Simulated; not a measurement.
`N=C(F)[SiH3]` and `N=CF` differ in one atom or group.

PBE0-D4/def2-TZVP geometries, multiplicity 1. Each molecule was computed in one conformer, which needn't be the lowest.

```csv
property,`N=C(F)[SiH3]`
HOMO energy (PBE0/def2-TZVPP) / eV,-8.32
"ideal-gas entropy at 298 K and 1 bar (rigid rotor, harmonic PBE0-D4/def2-TZVP) / J/(mol·K)",305
HOMO–LUMO gap (PBE0/def2-TZVPP) / eV,7.45
LUMO energy (PBE/def2-TZVPP) / eV,-1.90
HOMO–LUMO gap (B3LYP/def2-TZVPP) / eV,6.98
LUMO energy (B3LYP/def2-TZVPP) / eV,-1.10
```

Give the same properties after the change, and the shifts. (Best estimate.)

The program gave:
```csv
property,`N=CF`,shift
HOMO energy (PBE0/def2-TZVPP) / eV,-8.81,-0.49
"ideal-gas entropy at 298 K and 1 bar (rigid rotor, harmonic PBE0-D4/def2-TZVP) / J/(mol·K)",248,-57
HOMO–LUMO gap (PBE0/def2-TZVPP) / eV,8.64,1.19
LUMO energy (PBE/def2-TZVPP) / eV,-1.32,0.58
HOMO–LUMO gap (B3LYP/def2-TZVPP) / eV,8.08,1.10
LUMO energy (B3LYP/def2-TZVPP) / eV,-0.48,0.62
```

With PBE0 the HOMO falls by 0.49 eV and the LUMO rises by 0.71 eV, so the gap widens by about 1.20 eV. PBE moves the HOMO by -0.35 eV and ωB97M-V by -0.59 eV. The zero-point energy changes by -39.4 kJ/mol with -9 modes.

B3LYP here is the variant with VWN-RPA as its local correlation; programs differ in this.

Positive LUMOs are unbound, so they and the gaps depend on the basis.

Wall times of runs on species here (5 to 8 atoms): PBE0-D4/def2-TZVPP single point (2 runs), 0.75 to 2.2 s each; B97M-V/def2-TZVPP single point (2 runs), 2.3 to 6.5 s each; wB97M-V/def2-TZVPP single point (2 runs), 2.8 to 8.5 s each; PBE0-D4/def2-TZVP relaxation (2 runs), 7 to 19 s each; PBE0-D4/def2-TZVP vibrational analysis (2 runs), 18 to 77 s each. They ran on 2 threads of Arm Neoverse V2. The hosts were shared, and the program was a development build.
